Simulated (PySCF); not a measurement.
# Mayer bond orders and bond lengths

Species: C₅H₁₀Ga (charge -1).
Numbering: `[CH2:1]=[CH:2][GaH2-:3][CH:4]1[CH2:5][CH2:6]1` (hydrogens: H7, H8 on C1; H9 on C2; H10, H11 on Ga3; H12 on C4; H13, H14 on C5; H15, H16 on C6)

Cartesian coordinates in Å at the PBE0-D3(BJ)/def2-SVP level; atoms count from 1:
```xyz
16
C5H10Ga angstrom
C      2.6423   -0.7744   -0.0868
C      2.2537    0.4925    0.1205
Ga     0.4127    1.0982    0.7348
C     -0.9863    0.3839   -0.5428
C     -1.4648   -1.0409   -0.4196
C     -2.3873    0.0892   -0.0697
H      1.9595   -1.6192    0.0842
H      3.6494   -1.0558   -0.4388
H      3.0281    1.2525   -0.0899
H      0.0506    0.4499    2.1810
H      0.3931    2.7208    0.7877
H     -0.9412    0.7400   -1.5817
H     -1.6898   -1.6193   -1.3250
H     -1.0613   -1.6518    0.3971
H     -2.6214    0.2595    0.9884
H     -3.2372    0.2748   -0.7395
```

Bond orders from the PBE0/pcSseg-1 density (PySCF). Geometry: PBE0-D3(BJ)/def2-SVP, one conformer, isolated ion. The calculation is non-relativistic, for gallium too. The pcSseg-1 basis has no diffuse functions, a weakness for an anion.

(1) Where do the orders between heavy atoms depart from those drawn in the SMILES?

(2) Set the Mayer orders of the bonds beside their lengths.

Results:

(1) The largest departure is 0.351, at Ga3–C4 (drawn single, 0.649). Drawn single, order below 0.88: C2–Ga3 (0.669) and Ga3–C4 (0.649). The SMILES, with its formal charges, is one Lewis structure only.

(2) 
| bond | drawn as | length (Å) | Mayer order |
| --- | --- | --- | --- |
| C1–C2 | double | 1.341 | 1.998 |
| C2–Ga3 | single | 2.033 | 0.669 |
| Ga3–C4 | single | 2.025 | 0.649 |
| C4–C5 | single | 1.508 | 0.965 |
| C5–C6 | single | 1.500 | 0.986 |
| C6–C4 | single | 1.508 | 0.961 |
| C1–H7 | single | 1.100 | 0.951 |
| C1–H8 | single | 1.103 | 0.952 |
| C2–H9 | single | 1.105 | 0.951 |
| Ga3–H10 | single | 1.626 | 0.873 |
| Ga3–H11 | single | 1.624 | 0.886 |
| C4–H12 | single | 1.099 | 0.960 |
| C5–H13 | single | 1.098 | 0.959 |
| C5–H14 | single | 1.097 | 0.955 |
| C6–H15 | single | 1.097 | 0.956 |
| C6–H16 | single | 1.098 | 0.958 |

Bonds between the same two heavy elements. C–C: lowest C6–C4 (0.961, 1.508 Å), highest C1–C2 (1.998, 1.341 Å). C–Ga: lowest Ga3–C4 (0.649, 2.025 Å), highest C2–Ga3 (0.669, 2.033 Å); in 1 of the 1 pairs the longer bond (by over 0.003 Å) has the higher order (by 0.02 or more).

**Question.** Sum the orders of all bonds at each heavy atom with more than one neighbour and set the sums beside the valence in the SMILES.

**Answer.** C1 3.901 (drawn 4), C2 3.618 (drawn 4), Ga3 3.077 (drawn 4), C4 3.535 (drawn 4), C5 3.865 (drawn 4), C6 3.861 (drawn 4). Orders between atoms that aren't bonded are not in these sums.

For a closed shell the Mayer order of atoms A and B is Σ (PS)μν (PS)νμ over the basis functions μ on A and ν on B, with P the density and S the overlap matrix.

The PBE0/pcSseg-1 NMR shielding run behind this (16 atoms in its input) took 33 s of wall time on one thread (processor not recorded).
